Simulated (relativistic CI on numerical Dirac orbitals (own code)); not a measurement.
Computed by Dirac-Coulomb-Breit CI, separate exchange-only KLI orbitals for each configuration, model QED (radiative potential, 1s self-energy scaled to tabulated hydrogen-like ionisation energies up to Z = 110 and extrapolated), unscaled Slater integrals (own radial code, finite nucleus).

The strongest absorption lines from the ground level of an ion, among the configurations computed and to levels below about 1340 eV (vacuum wavelength in nm, gf): 1.1043 (0.55), 1.1083 (0.36), 1.1114 (0.13), 1.1205 (0.072), 1.1207 (0.062), 1.1241 (0.12), 2.7144 (2.3), 10.265 (0.31).

Task: Which ion is it?
A. Ds L
B. Db XLV
C. Mc LVII
D. Mc LV

Result: D. Mc LV has 61 electrons and the ground level 4d¹⁰4f¹⁴5s ²S1/2; the strongest line goes to 4d¹⁰4f¹⁴5p ²P°3/2. The pattern of lines fixes the number of electrons, and along that sequence the line energies rise steadily with the charge (about as its square where n changes within one kind of shell, about linearly where n is kept but much faster in heavy ions where fine structure, which grows about as Z⁴, sets the gap, and irregularly where shells cross), which fixes Z. Configurations outside the model, such as inner-shell arrays, can give stronger lines. At this charge energies of transitions that change n are usually good to better than 1 %, and those within a shell (Δn = 0) to a few per cent.

LS names give the leading component of a level, which can be under half, so a name can repeat, a term be missing and a line seem to break the LS rules.

Time and hardware: the run behind this took 3 s of wall time on one thread (processor not recorded).
